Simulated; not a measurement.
Reactions of C$_{3}$H$_{9}$BO, SMILES `CCB(C)O`.

Gas-phase electronic energies from the program, PBE0-D4/def2-TZVP geometries. CBS: MP2 limit from def2 TZ/QZ plus the TZ coupled-cluster correction, frozen cores. This one scheme is used for every species. Double bonds are as drawn, so ΔE can hold a change between cis and trans. DFT in def2-TZVPP. Each species was taken in one conformer, which may not be the lowest.

```
                                                           reaction  PBE-D4 (eV)  r2SCAN-D4 (eV)  PBE0-D4 (eV)  CCSD(T)/CBS(def2) (eV)
                        `CCB(C)O` + `CB(N)O` → `CNB(C)O` + `CB(C)O`         0.30            0.33          0.32                    0.35
                            `CCB(C)O` + `FCSS` → `CSSCF` + `CB(C)O`        -0.18           -0.17         -0.15                   -0.14
       `CCB(C)O` + `F/C=C/C(F)=C\F` → `CB(O)/C=C/F` + `CC/C(F)=C\F`        -0.12           -0.13         -0.15                   -0.21
                      `CCB(C)O` + `OC(O)CF` → `CCB(O)O` + `CC(O)CF`        -1.41           -1.47         -1.45                   -1.52
     `CCB(C)O` + `C[O][Al]([OH])[F]` → `C[O][Al]([F])[O]C` + `CCBO`         1.22            1.27          1.24                    1.26
                                  `CCB(C)O` + NH₃ → `CB(N)O` + `CC`        -1.10           -1.14         -1.12                   -1.10
`CCB(C)O` + `[SiH3][SiH2][SiH3]` → `CB(O)[SiH2][SiH3]` + `CC[SiH3]`         0.36            0.38          0.39                    0.36
  `CCB(C)O` + `CO[SiH]([SiH3])Cl` → `CB(O)[SiH3]` + `CC[SiH](Cl)OC`         0.16            0.15          0.17                    0.15
                            `CCB(C)O` + `BC=C` → `CBCC` + `B/C=C/O`         1.56            1.63          1.63                    1.82
                    `CCB(C)O` + `CCC#CCCC` → `CCB(O)CC` + `CCC#CCC`         0.19            0.21          0.19                    0.19
```

Largest T1 diagnostic: 0.014, for `CB(O)[SiH2][SiH3]`.

Wall-clock times of runs on species here (4 to 19 atoms): PBE-D4/def2-TZVPP single point (29 runs), 0.75 to 16 s each on 2 to 8 threads, plus one NVIDIA H100 GPU for 3 of the runs; PBE0-D4/def2-TZVP vibrational analysis (20 runs), 7.5 s to 4.5 min each on 2 to 4 threads, plus one NVIDIA H100 GPU for one of the runs. They ran on various AMD EPYC, Arm Neoverse and Intel Xeon processors (where recorded). Some hosts and some GPUs were shared, so the times are rough. The program was a development build.
